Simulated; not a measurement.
Dispersion coefficients C6 (hartree bohr^6) between ground-configuration atoms and ions, from the Casimir-Polder integral (3/pi) of alpha_A(iw) alpha_B(iw). Method: scalar-relativistic Kohn-Sham, LB94 model potential, spin-unpolarised, spherical densities, finite nucleus; Fermi nuclear charge, rms radius of each element as measured or else 0.836 A^(1/3) + 0.57 fm; computed with a radial shooting solver on a logarithmic mesh with Libxc functionals. Response by self-consistent Sternheimer equations with the Hartree and adiabatic LDA kernel, the relativistic mass of each level held fixed and spin-orbit coupling left out. For heavy and open-shell atoms this level of theory can miss by tens of per cent.

C6,Zr+,Fm,Rf2+,Fe2+
Zr+,335.5,,,
Fm,572.3,980.7,,
Rf2+,248.1,416.6,198.4,
Fe2+,48.40,80.02,42.46,10.25

Static polarisabilities (bohr^3): Zr+ ([Kr] 4d2 5s1) 43.63, Fm ([Rn] 5f12 7s2) 79.47, Rf2+ ([Rn] 5f14 7s2) 23.86, Fe2+ ([Ar] 3d6) 3.513. The combination rule 2 Ca Cb / ((alpha_b/alpha_a) Ca + (alpha_a/alpha_b) Cb) gives 41.16 for Rf2+-Fe2+, against 42.46 from the integral.

Timing: 4 timed runs behind this needed 0.7 to 2.2 s of wall time each, on one thread (processor not recorded).
